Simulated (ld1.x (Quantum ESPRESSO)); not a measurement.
Scattering properties, PAW potential for Ni

nickel, PAW, made with ld1.x (Quantum ESPRESSO) 7.5 (PBE, fully relativistic). Core [Ar], reference 3d9 4s1 4p0. Waves: 4s (bound): rcut 2.25, rcutus 2.45 bohr; 4s channel at 0.55 Ry: rcut 2.25, rcutus 2.45 bohr; 4p (bound, empty): rcut 3.15, rcutus 4.15 bohr; 4p channel at 0.85 Ry: rcut 3.15, rcutus 4.15 bohr; 3d (bound): rcut 0.90, rcutus 1.10 bohr; 3d channel at 4.15 Ry: rcut 0.90, rcutus 1.10 bohr; 4f channel at -0.05 Ry: rcut 2.60, rcutus 3.60 bohr. Local part: all-electron potential smoothed inside 2.00 bohr (lloc = -1). Core correction: Bessel-smoothed model core, default radius (core density twice the valence density). Augmentation charge: GAUSS, radius 0.80 bohr.

Open shells are filled in proportion to 2j + 1 (rel_dist='average').

The phase is arctan(r·u′/u) with u = r·R(r), unwrapped; energies in Ry, scanned from -2 to 5 Ry. A pole is an energy at which the radial function vanishes at the test radius. The pseudo phase is shifted by a multiple of π to meet the all-electron one at the reference energy, and phase errors are pseudo minus all-electron; the curves can meet again beyond the range given. Levels narrower than the energy grid can be missing from the lists of poles.

Task: For each channel, where are the poles, and over which energies does the pseudopotential scatter like the atom?

Result:

```json
{"channel": "s", "radius (bohr)": "4.48", "reference energy (Ry)": "-0.33", "poles, all-electron": "-0.17, 1.95", "poles, pseudo": "-0.17, 1.95, 4.67", "unbroken range about the reference energy with phases within 0.05 rad": "below 3.2", "phase error 1 Ry above the reference energy (rad)": "+0.000"}
{"channel": "p1/2", "radius (bohr)": "4.48", "reference energy (Ry)": "-0.06", "poles, all-electron": "0.33, 2.51", "poles, pseudo": "0.33, 2.60", "unbroken range about the reference energy with phases within 0.05 rad": "below 3.4", "phase error 1 Ry above the reference energy (rad)": "+0.000"}
{"channel": "p3/2", "radius (bohr)": "4.48", "reference energy (Ry)": "-0.05", "poles, all-electron": "0.34, 2.54", "poles, pseudo": "0.34, 2.63", "unbroken range about the reference energy with phases within 0.05 rad": "below 3.4", "phase error 1 Ry above the reference energy (rad)": "+0.000"}
{"channel": "d5/2", "radius (bohr)": "4.48", "reference energy (Ry)": "-0.34", "poles, all-electron": "-0.32, 1.21, 3.63", "poles, pseudo": "-0.32, 1.22, 3.63", "unbroken range about the reference energy with phases within 0.05 rad": "the whole range", "phase error 1 Ry above the reference energy (rad)": "+0.001"}
{"channel": "f5/2", "radius (bohr)": "4.48", "reference energy (Ry)": "-0.05", "poles, all-electron": "1.85, 4.34", "poles, pseudo": "2.26", "unbroken range about the reference energy with phases within 0.05 rad": "below 0.7", "phase error 1 Ry above the reference energy (rad)": "+0.174"}
{"channel": "f7/2", "radius (bohr)": "4.48", "reference energy (Ry)": "-0.05", "poles, all-electron": "1.85, 4.34", "poles, pseudo": "2.26", "unbroken range about the reference energy with phases within 0.05 rad": "below 0.7", "phase error 1 Ry above the reference energy (rad)": "+0.176"}
```

The ghost test of this file was not conclusive.

Phases in the p3/2 channel:

| E (Ry) | all-electron | pseudo |
| --- | --- | --- |
| -2.00 | 1.408 | 1.408 |
| -1.52 | 1.382 | 1.382 |
| -1.04 | 1.336 | 1.336 |
| -0.56 | 1.222 | 1.222 |
| -0.08 | -0.048 | -0.048 |
| 0.40 | -1.609 | -1.609 |
| 0.88 | -1.896 | -1.896 |
| 1.36 | -3.768 | -3.752 |
| 1.84 | -4.547 | -4.539 |
| 2.32 | -4.678 | -4.668 |
| 2.80 | -4.750 | -4.733 |
| 3.28 | -4.829 | -4.789 |
| 3.76 | -5.016 | -4.865 |
| 4.24 | -6.965 | -5.053 |
| 4.72 | -7.670 | -6.535 |

Timing: the run behind this took 2.9 s on one thread (processor not recorded).
